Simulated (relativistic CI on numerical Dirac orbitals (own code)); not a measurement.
# Line list: Electric-dipole lines, Hs23+

Method of calculation: Dirac-Coulomb-Breit CI, separate exchange-only KLI orbitals for each configuration, a model potential for QED, unscaled Slater integrals (own radial code, finite nucleus).

CI space (outside the closed core [Xe] 4f14 5d10): 5f5 6s2, 5f7, 5f6 6s, 5f5 6s 6p, 5f4 6s2 6p, 5f4 6s2 5g, 5f4 6s2 7s, 5f4 6s2 8s. Double excitations out of closed p, d and f shells are left out; levels of such configurations are missing from the list, as are those of other unlisted configurations, and high levels can miss mixing partners.

```
λ vac (Å)                  Lower                   Upper   A (s⁻¹)  E lower (cm⁻¹)  E upper (cm⁻¹)
   357.56    5f5 6s2 4G°_5/2 [1]     5f6 6s 4H_7/2 [396]  3.04e+06             0.0        279677.1
   362.36    5f5 6s2 4G°_5/2 [1]     5f6 6s 2F_5/2 [383]  1.08e+08             0.0        275966.2
   365.84    5f5 6s2 4G°_5/2 [1]     5f6 6s 4F_3/2 [372]  1.47e+07             0.0        273347.0
   373.36    5f5 6s2 4G°_5/2 [1]     5f6 6s 4G_7/2 [350]  2.90e+06             0.0        267840.4
   373.72    5f5 6s2 4G°_5/2 [1]     5f6 6s 4G_5/2 [348]  7.86e+06             0.0        267582.6
   378.87    5f5 6s2 4G°_5/2 [1]     5f6 6s 4H_7/2 [336]  4.49e+06             0.0        263941.9
   385.60    5f5 6s2 4G°_5/2 [1]     5f6 6s 6F_3/2 [317]  9.66e+06             0.0        259337.5
   393.91    5f5 6s2 4G°_5/2 [1]     5f6 6s 4F_5/2 [296]  6.50e+06             0.0        253866.4
   413.68    5f5 6s2 4G°_5/2 [1]     5f6 6s 4F_5/2 [260]  4.63e+06             0.0        241733.5
   416.78    5f5 6s2 4G°_5/2 [1]     5f6 6s 6G_5/2 [252]  4.93e+06             0.0        239935.5
   417.49    5f5 6s2 6H°_7/2 [2]     5f6 6s 4H_9/2 [361]  3.79e+06         30971.2        270499.4
   418.47    5f5 6s2 6F°_3/2 [4]  5f5 6s 6p 6H_5/2 [392]  6.62e+06         39441.1        278408.1
   423.69    5f5 6s2 4G°_5/2 [1]     5f6 6s 4H_7/2 [243]  7.01e+06             0.0        236019.3
   444.43    5f5 6s2 6H°_5/2 [3]     5f6 6s 4G_5/2 [329]  4.11e+06         36926.3        261935.6
   455.19    5f5 6s2 6H°_7/2 [2]     5f6 6s 4F_9/2 [281]  1.62e+06         30971.2        250657.8
   458.07    5f5 6s2 6H°_7/2 [2]     5f6 6s 4H_7/2 [279]  2.01e+06         30971.2        249280.5
   467.27  5f5 6s2 4I°_13/2 [10]    5f6 6s 4L_13/2 [371]  2.49e+06         59314.6        273324.3
   480.96    5f5 6s2 6F°_7/2 [9]     5f6 6s 4G_9/2 [340]  3.06e+06         57362.7        265281.0
   519.23   5f5 6s2 2L°_15/2 [7]    5f6 6s 2L_17/2 [273]  1.07e+06         53081.2        245675.8
   626.51    5f5 6s2 6H°_7/2 [2]     5f6 6s 8F_9/2 [137]  1.04e+06         30971.2        190585.7
```

Terms are leading LS components. Brackets give the number of a level in order of energy, since labels repeat. The list gives strong lines, with weight on those to low levels, without lines whose two gauges differ by over a factor of 2.5, among the lowest 400 of 5972 levels, so that lines to higher ones, which can be the strongest, are missing. Levels whose partners in the same complex of configurations lie outside the list can be far off, and so can their lines. Rates are taken at the computed energies, electric ones in the length gauge.

At this charge transitions that keep the count of f electrons are usually good to a few per cent. Terms inside the open d or f shell come out 10 to 20 % too wide with unscaled integrals. Levels that differ in their count of f electrons can be misplaced by several ten thousand cm⁻¹, since the correlation energy of f electrons is missing or only estimated; rates across such gaps can be off by orders of magnitude.

LS names give the leading component of a level, which can be under half, so a name can repeat, a term be missing and a line seem to break the LS rules.

The calculation behind this took 7.8 s on one thread of Arm Neoverse V1. The host was shared with other jobs, which can slow a run.
